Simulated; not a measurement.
Values are calculated unless marked as measured or tabulated.
All-electron atom: Ac in [Rn] 6d1 7s2.

Code: a radial shooting solver on a logarithmic mesh with Libxc functionals. Model: scalar-relativistic Kohn-Sham, BLYP, spin-polarised, spherical densities, finite nucleus; open shells are filled with parallel spins first (spin-orbit coupling, left out, can overturn this in heavy ions); Fermi nuclear charge, rms radius 5.6697 fm.

Energy parts (eV):
| part | energy |
|---|---|
| total | -699133.33 |
| kinetic | 810706.70 |
| electron-nucleus | -1759882.88 |
| Hartree | 262173.82 |
| exchange-correlation | -12130.97 |

Orbitals (lengths in bohr, moments of r in powers of bohr; <r^-3> diverges for s and p1/2):
orbital  occ.  eigenvalue (eV)   <1/r>  <r^-3>
1s down     1        -106998.5   115.7       -
1s up       1        -106998.5   115.7       -
2s up       1        -19755.25   27.25       -
2s down     1        -19755.24   27.25       -
2p up       3        -16600.58   23.16   41310
2p down     3        -16600.57   23.16   41310
3s up       1        -4926.191   10.07       -
3s down     1        -4926.187   10.07       -
3p up       3        -4042.232   8.909    9891
3p down     3        -4042.227   8.909    9891
3d up       5        -3233.250   8.297    1131
3d down     5        -3233.242   8.297    1131
4s up       1        -1223.432   4.380       -
4s down     1        -1223.423   4.380       -
4p up       3        -934.1561   3.884    2551
4p down     3        -934.1480   3.884    2551
4d up       5        -628.8860   3.506   263.8
4d down     5        -628.8763   3.506   263.8
4f up       7        -300.4319   3.154   57.68
4f down     7        -300.4213   3.154   57.69
5s up       1        -262.1718   1.943       -
5s down     1        -262.1397   1.943       -
5p up       3        -174.8052   1.680   571.9
5p down     3        -174.7752   1.680   571.9
5d up       5         -79.8090   1.371   46.56
5d down     5         -79.7815   1.371   46.56
6s up       1         -40.3674  0.8180       -
6s down     1         -40.2336  0.8199       -
6p up       3         -19.9889  0.6501   88.16
6p down     3         -19.7378  0.6527   89.13
7s up       1          -3.8942  0.2906       -
7s down     1          -3.6247  0.2854       -
6d up       1          -2.2125  0.3655   2.865
6d down     0          -1.8864  0.3596   2.786

The highest occupied level is 6d up at -2.213 eV. The density falls to 0.001 e/bohr^3 at r = 5.53 bohr. Summed over all electrons, <r^2> = 111.7 bohr^2, which gives a Langevin (diamagnetic) susceptibility term of -88.5 x 10^-6 cm^3/mol. The electron density at the nucleus is 5.312e+06 e/bohr^3 (large components only). The spin density at the nucleus is -0.096 e/bohr^3 (1s 0.010, 2s -0.184, 3s -0.004, 4s 0.157, 5s -0.087, 6s -5.474, 7s 5.487). Spin moment in Bohr magnetons: 1. For comparison, the ionisation energy in NIST's Atomic Spectra Database is 5.380 eV (measured). In exact Kohn-Sham theory the highest level is minus the ionisation energy, but local and semilocal functionals leave it too shallow, through self-interaction and a potential that decays too fast; potentials with the right tail come closer.

Timing: the calculation behind this needed 0.32 s on one thread (processor not recorded).
